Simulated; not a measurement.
Reactions of C7H16O, SMILES `CCCC(O)CCC`.

Computed with an electronic-structure code on PBE0-D4/def2-TZVP structures; ΔE is electronic, products minus reactants. CCSD(T)/CBS adds triple-zeta CCSD(T) − MP2 to the extrapolated MP2 energy (def2 sets, frozen cores). This one scheme is used for every species, atoms too. DFT in def2-TZVPP. No spin–orbit coupling; open shells (•) take unrestricted orbitals. Spin–orbit coupling would lower the free atoms: a little for C, O. One conformer a species, not always the lowest.

| reaction | ωB97X-V (kJ/mol) | CCSD(T)/CBS(def2) (kJ/mol) |
| --- | --- | --- |
| `CCCC(O)CCC` + CH₄ → `CCCC(C)O` + `CCC` | 6 | 6 |
| `CCCC(O)CCC` + H₂ → `CCCCO` + `CCC` | -49 | -46 |
| `CCCC(O)CCC` + `[SiH3][AlH][Cl]` → `C[CH2][Al]([SiH3])[Cl]` + `CCCC(C)O` | -32 | -35 |
| `CCCC(O)CCC` → `CC(C)OC(C)(C)C` | 5 | 8 |
| `CCCC(O)CCC` + CH₄ → `CCCC(C)CCC` + H₂O | -19 | -30 |
| `CCCC(O)CCC` → 7 C• + 16 H• + O• | 9571 | 9562 |

Largest T1 diagnostic: 0.011, for `[SiH3][AlH][Cl]`.

Wall times of runs on species here: PBE0-D4/def2-TZVP vibrational analysis (6 runs), 0.15 s to 3.7 min each. They ran on 2 to 4 threads of Arm Neoverse V1 (where recorded). Some shared hosts; development build.
